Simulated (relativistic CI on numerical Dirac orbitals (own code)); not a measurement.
## One change at a time: Es XC

Base calculation: Dirac-Coulomb-Breit CI, KLI orbitals optimised for each configuration, model QED (radiative potential, 1s self-energy scaled to tabulated hydrogen-like ionisation energies), unscaled Slater integrals.

Configurations in the expansion (outside the closed core 1s2): 2s2 2p6, 2s2 2p5 3s, 2s2 2p5 3p, 2s2 2p5 3d, 2s 2p6 3s, 2s 2p6 3p, 2s 2p6 3d, 2s2 2p5 4s, 2s2 2p5 4p, 2s2 2p5 4d, 2s2 2p5 4f, 2s2 2p4 3s2, 2s2 2p4 3s 3p, 2s2 2p5 5s, 2s2 2p4 3s 3d, 2s2 2p5 5p, 2s2 2p4 3p2, 2s2 2p5 5d, 2s2 2p5 5f, 2s2 2p5 5g, 2s2 2p4 3p 3d, 2s 2p6 4s, 2s 2p5 3s2, 2s2 2p4 3d2, 2s 2p6 4p, 2s 2p6 4d, 2s 2p6 4f, 2s 2p5 3s 3p, 2s 2p5 3s 3d, 2s 2p5 3p2, 2s 2p5 3p 3d, 2s 2p6 5s, 2s 2p6 5p, 2s 2p6 5d, 2s 2p6 5f, 2s 2p6 5g. Levels of other configurations are missing.

The lowest level and the first level of each name with at least 55 % of one term (blank where a level has no safe partner in the second run):

```tsv
Level	Base (eV)	Shift (eV)
2s2 2p6 1S_0	0.0	0.0
2s2 2p5 3s 3P°_2	14754.5	+0.3
2s2 2p5 3s 1P°_1	14768.0	+0.3
2s2 2p5 3p 3D_3	16587.6	-0.2
2s2 2p5 3p 1P_1	16589.2	+0.2
2s2 2p5 3p 3P_2	16608.5	-0.2
2s2 2p5 3p 1S_0	16696.5	+1.8
2s2 2p5 3d 3P°_0	16820.0	
2s2 2p5 3d 3P°_1	16832.9	
2s2 2p5 3d 3F°_4	17153.4	
2s2 2p5 3d 3D°_3	17179.7	
2s2 2p5 3d 1P°_1	17217.9	
2s2 2p5 3s 3P°_0	20412.1	+0.2
2s2 2p5 3s 3P°_1	20414.8	-0.4
```

At this charge energies of transitions that change n are usually good to better than 1 %, and those within a shell (Δn = 0) to a few per cent.

One thing was changed in a second run, which moved the levels as shown. Which?
A. QED terms removed
B. P86 correlation estimate
C. Breit term removed
D. only the first 3 configurations

D. Only the first 3 configurations. With fewer configurations the levels that remain lose their mixing partners.

LS names give the leading component of a level, which can be under half, so a name can repeat, a term be missing and a line seem to break the LS rules.

Run times: of two timed runs behind this, the shorter took 0.1 s of wall time and the longer 2.7 s, on one thread (processor not recorded).
